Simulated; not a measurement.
Geometry optimisation, DFT r2SCAN-D3(BJ), scalar-relativistic, plane waves, PAW.

Input file:

```yaml
accuracy: low
crystal:
  lattice:
    - [5.308566, 0.0, 0.0]
    - [0.0, 5.308566, 0.0]
    - [0.0, 0.0, 5.308566]
  atoms:
    - { symbol: O, position: [0.5301918, 0.2968302, 0.1388541] }
    - { symbol: H, position: [0.5127056, 0.1618479, 0.2603579] }
    - { symbol: H, position: [0.3777206, 0.3948772, 0.1595544] }
    - { symbol: O, position: [0.2437367, 0.9094716, 0.9846795] }
    - { symbol: H, position: [0.3197564, 1.003807, 0.8482572] }
    - { symbol: H, position: [0.0773926, 0.9825126, 1.001526] }
    - { symbol: O, position: [0.8197603, 0.8046933, 0.551078] }
    - { symbol: H, position: [0.7532733, 0.7579249, 0.3877336] }
    - { symbol: H, position: [0.7707248, 0.9793766, 0.5703249] }
    - { symbol: O, position: [0.3862584, 0.3288553, 0.6427479] }
    - { symbol: H, position: [0.5617332, 0.3579264, 0.6020953] }
    - { symbol: H, position: [0.3202369, 0.4958083, 0.67526] }
    - { symbol: C, position: [0.011066, 0.3169304, -0.0082498] }
    - { symbol: O, position: [0.0138971, 0.5848358, -4.44e-05] }
    - { symbol: H, position: [0.0427455, 0.2650405, -0.2042807] }
    - { symbol: H, position: [-0.0141026, 0.6344541, 0.1735701] }
    - { symbol: H, position: [0.1609947, 0.2334206, 0.1067712] }
    - { symbol: H, position: [-0.1704186, 0.2386052, 0.0518407] }
basis:
  ecutwfc: 500.0
kpoints:
  mp_grid: { grid: [1, 1, 1] }
hamiltonian:
  xc: r2scan
  dispersion: d3bj
scf:
  occupations: { method: fermi_dirac, width: 0.02 }
  lower_state_search: "off"
relax:
  f_tol: 0.3
  max_steps: 15
  adjacent_minimum: "off"
```

Launched with:

```bash
$ dft run input.yaml --threads 1 --pin off --max-ram 3072MiB --backend cpu --events-out ev --progress --plain --runs-dir out
```

Task: Where does it end, and by what steps?

Result: It did not converge within its limit. Limits of this set-up: coarse k mesh, low accuracy level. After 14 steps the energy has fallen by 4.819 eV; H3 moved furthest, 1.55 Å.

```json
{"step": "0", "energy less start (eV)": "0.0000", "largest force component (eV/Å)": "2.252", "accepted": "yes"}
{"step": "1", "energy less start (eV)": "-1.1887", "largest force component (eV/Å)": "1.445", "accepted": "yes"}
{"step": "2", "energy less start (eV)": "-2.0504", "largest force component (eV/Å)": "1.819", "accepted": "yes"}
{"step": "3", "energy less start (eV)": "-2.7222", "largest force component (eV/Å)": "0.932", "accepted": "yes"}
{"step": "4", "energy less start (eV)": "-3.1431", "largest force component (eV/Å)": "0.678", "accepted": "yes"}
{"step": "5", "energy less start (eV)": "-3.5162", "largest force component (eV/Å)": "0.749", "accepted": "yes"}
{"step": "6", "energy less start (eV)": "-3.7948", "largest force component (eV/Å)": "0.824", "accepted": "yes"}
{"step": "7", "energy less start (eV)": "-4.0098", "largest force component (eV/Å)": "0.730", "accepted": "yes"}
{"step": "8", "energy less start (eV)": "-4.1332", "largest force component (eV/Å)": "0.650", "accepted": "yes"}
{"step": "9", "energy less start (eV)": "-4.2603", "largest force component (eV/Å)": "0.612", "accepted": "yes"}
{"step": "10", "energy less start (eV)": "-4.3987", "largest force component (eV/Å)": "0.490", "accepted": "yes"}
{"step": "11", "energy less start (eV)": "-4.5311", "largest force component (eV/Å)": "0.656", "accepted": "yes"}
{"step": "12", "energy less start (eV)": "-4.6456", "largest force component (eV/Å)": "0.827", "accepted": "yes"}
{"step": "13", "energy less start (eV)": "-4.7507", "largest force component (eV/Å)": "0.390", "accepted": "yes"}
{"step": "14", "energy less start (eV)": "-4.8187", "largest force component (eV/Å)": "0.550", "accepted": "yes"}
```

```xyz
18
Lattice="5.3086 0.0000 0.0000 0.0000 5.3086 0.0000 0.0000 0.0000 5.3086" Properties=species:S:1:pos:R:3
O 2.978 0.752 1.460
H 2.394 0.238 0.865
H 2.441 1.270 2.088
O 1.621 4.626 4.921
H 1.504 5.190 4.147
H 0.736 4.246 5.145
O 4.486 4.374 2.793
H 3.912 5.049 2.339
H 4.318 4.481 3.746
O 2.472 2.382 3.425
H 3.216 2.920 3.074
H 2.094 3.013 4.063
C -0.192 1.954 -0.478
O -0.628 3.208 0.102
H -0.098 2.122 -1.555
H -0.747 3.073 1.056
H 0.789 1.665 -0.070
H -0.944 1.181 -0.266
```

Run time: 110 s on 1 thread of Arm Neoverse V1 (shared host), peak memory 0.4 GiB.
